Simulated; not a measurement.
Ba4+, 52 electrons, occupied as [Kr] 4d10 5s2 5p4.

Method: Dirac Kohn-Sham, BLYP, spin-unpolarised, spherical densities, finite nucleus; open shells fill j = l - 1/2 first; Fermi nuclear charge, rms radius 4.8378 fm; computed with a radial shooting solver on a logarithmic mesh with Libxc functionals.

Energy parts (hartree):
total: -8136.1152
kinetic: 8685.4067
electron-nucleus: -19710.9023
Hartree: 3087.1052
exchange-correlation: -197.7248

Orbitals (lengths in bohr, moments of r in powers of bohr; <r^-3> diverges for s and p1/2):
orbital  occ.  eigenvalue (hartree)   <1/r>      <r>  <r^-3>      <r^2>  small-component weight
1s1/2       2             -1369.704   60.70  0.02558       -  0.0008884                4.28e-02
2s1/2       2             -217.6539   14.25   0.1093       -    0.01415                9.24e-03
2p1/2       2             -205.1357   14.24  0.09192       -    0.01041                9.27e-03
2p3/2       4             -191.1006   12.99  0.09792    6297    0.01168                8.75e-03
3s1/2       2             -47.08688   5.120   0.2917       -    0.09734                2.79e-03
3p1/2       2             -41.82947   5.033   0.2815       -    0.09213                2.73e-03
3p3/2       4             -39.11694   4.724   0.2935    1247    0.09987                2.59e-03
3d3/2       4             -29.88454   4.585   0.2644   202.7    0.08260                2.47e-03
3d5/2       6             -29.30615   4.506   0.2681   185.6    0.08481                2.43e-03
4s1/2       2             -10.39051   2.105   0.6734       -     0.5119                8.43e-04
4p1/2       2              -8.47819   2.000   0.6961       -     0.5514                7.79e-04
4p3/2       4              -7.91034   1.900   0.7233   261.8     0.5950                7.34e-04
4d3/2       4              -4.78360   1.676   0.7918   34.63     0.7277                5.94e-04
4d5/2       6              -4.68672   1.651   0.8016   31.43     0.7456                5.82e-04
4f5/2       0              -1.29898   1.092    1.198   3.167      1.827                2.76e-04
4f7/2       0              -1.29066   1.084    1.207   3.092      1.853                2.73e-04
5s1/2       2              -2.56858  0.8430    1.575       -      2.775                1.96e-04
5p1/2       2              -2.03508  0.7563    1.739       -      3.394                1.62e-04
5p3/2       2              -1.94343  0.7247    1.803   42.36      3.646                1.52e-04
6s1/2       0              -1.02645  0.3982    3.279       -      11.92                5.97e-05

The highest occupied level is 5p3/2 at -52.883 eV. The density falls to 0.001 e/bohr^3 at r = 3.39 bohr.

Time and hardware: the run behind this took 0.14 s of wall time on one thread (processor not recorded).
